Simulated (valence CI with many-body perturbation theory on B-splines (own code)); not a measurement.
## Energy levels of Md38+

Calculated by relativistic CI+MBPT: three valence electrons over a frozen Dirac-Fock core [Kr] 4d10 4f14, a basis of 11 s, 11 p, 10 d, 8 f, 5 g, 2 h functions for each j, with the one-electron correlation potential Σ1, the two-electron term Σ2, the three-electron term Σ3, Breit, model QED; selected CI, second order for the rest, scaled by the run's own slope (own B-spline code, finite nucleus).

No measured spectrum was set against this ion. As an estimate, large intervals hold to a few tenths of a per cent, small ones and those within an open d or f shell to about a per cent. The list stops below the first excitations out of the core.

Levels 1 to 7 of 7, with energies above the lowest level, (5s^2 5p1/2) J=1/2. "Leading %" is the weight of the configuration and term that name the level; weights of strongly mixed levels are sums over their largest components and can fall short. In the jj column 3d3/2^4 stands for four electrons in 3d with j = 3/2. Lifetimes count E1, E2, E3, M1 and M2 decay at the calculated energies, and are blank where another channel may lead or the interval is too uncertain; long ones can be off by a factor of two.

```json
{"No.": "1", "Configuration": "5s²5p", "Term": "²P°", "J": "1/2", "E (cm⁻¹)": "0", "Leading %": "100", "Lifetime": "", "Second component": "", "Leading jj": "5s^2 5p1/2 (100 %)"}
{"No.": "2", "Configuration": "5s5p²", "Term": "⁴P", "J": "1/2", "E (cm⁻¹)": "702440", "Leading %": "51", "Lifetime": "23.6 ps", "Second component": "31 % 5s5p² ²S", "Leading jj": "5s 5p1/2^2 (99 %)"}
{"No.": "3", "Configuration": "5s²5p", "Term": "²P°", "J": "3/2", "E (cm⁻¹)": "1090800", "Leading %": "100", "Lifetime": "32.7 ns", "Second component": "", "Leading jj": "5s^2 5p3/2 (100 %)"}
{"No.": "4", "Configuration": "5s5p²", "Term": "⁴P", "J": "3/2", "E (cm⁻¹)": "1711600", "Leading %": "89", "Lifetime": "65.5 ps", "Second component": "9 % 5s5p² ²D", "Leading jj": "5s 5p1/2 5p3/2 (100 %)"}
{"No.": "5", "Configuration": "5s5p²", "Term": "²D", "J": "5/2", "E (cm⁻¹)": "1763200", "Leading %": "62", "Lifetime": "53.5 ps", "Second component": "37 % 5s5p² ⁴P", "Leading jj": "5s 5p1/2 5p3/2 (99 %)"}
{"No.": "6", "Configuration": "5s5p²", "Term": "²D", "J": "3/2", "E (cm⁻¹)": "1828100", "Leading %": "60", "Lifetime": "1.07 ps", "Second component": "36 % 5s5p² ²P", "Leading jj": "5s 5p1/2 5p3/2 (97 %)"}
{"No.": "7", "Configuration": "5s5p²", "Term": "²P", "J": "1/2", "E (cm⁻¹)": "1833900", "Leading %": "69", "Lifetime": "692 fs", "Second component": "30 % 5s5p² ⁴P", "Leading jj": "5s 5p1/2 5p3/2 (99 %)"}
```

The ionisation energy to 5s² ¹S0 of the next ion comes out as 1498.6 eV (NIST: 1480 ± 70 eV (theoretical)). All 7 levels together are meant to be complete up to 2159100 cm⁻¹.

A run of the calculation behind this took 1.7 min of wall time on one thread of Arm Neoverse V1. The host was shared, so the time is rough.
